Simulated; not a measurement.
CH2N (SMILES C#[NH+]), charge +1, singlet, geometry from GFN2-xTB; the program with HF/def2-TZVP.

Starting point, a job that works:

The input:
Input:
```yaml
crystal:
  periodic: [false, false, false]
  atoms:
    - {symbol: C, position_ang: [-0.00000000, -0.00000000, -0.60033760]}
    - {symbol: N, position_ang: [0.00000000, 0.00000000, 0.53266898]}
    - {symbol: H, position_ang: [-0.00000000, -0.00000000, -1.67489223]}
    - {symbol: H, position_ang: [0.00000000, 0.00000000, 1.54823496]}
basis:
  gaussian:
    orbitals: def2-TZVP
hamiltonian:
  xc: hf
total_charge: 1
```

It converges to -93.19815 Eh.

Edit:
```diff
 crystal:
-  periodic: [false, false, false]
+  periodic: [true, true, true]
   atoms:
```

What happens when this is run?

periodic was left true beside a Gaussian basis. The program stops before any SCF cycle: `Error: YAML parse error: error: line 2 column 3: crystal: missing field 'lattice' (a structure is typed as 'lattice' and 'atoms', a molecule's as 'atoms' in Å alone, or read from a run's directory, 'checkpoint')`.

Edit:
Input:
```diff
   gaussian:
-    orbitals: def2-TZVP
+  orbitals: def2-TZVP
 hamiltonian:
```

Predict the outcome of the edited job.

The block under gaussian lost its indent. The program stops before any SCF cycle: `Error: YAML parse error: error: line 9 column 11: 'gaussian:' is empty; name the basis at 'orbitals', or remove the key`.

Edit:
```diff
   atoms:
-    - {symbol: C, position_ang: [-0.00000000, -0.00000000, -0.60033760]}
+    - {symbol: C, position: [-0.00000000, -0.00000000, -0.60033760]}
```

What happens when this is run?

position was typed without its unit. The program stops before any SCF cycle: `Error: invalid value for 'crystal.atoms': an atom of a molecule in open space has symbol and position_ang alone`.

Edit:
```diff
   xc: hf
-total_charge: 1
+total_charge: 2
```

What happens when this is run?

The charge was typed as 2. The run ends without an error, but with the wrong result: -92.41197 Eh against -93.19815 Eh for the correct input (493.3 kcal/mol). Signs: <S^2> 0.75 in place of 0.00.
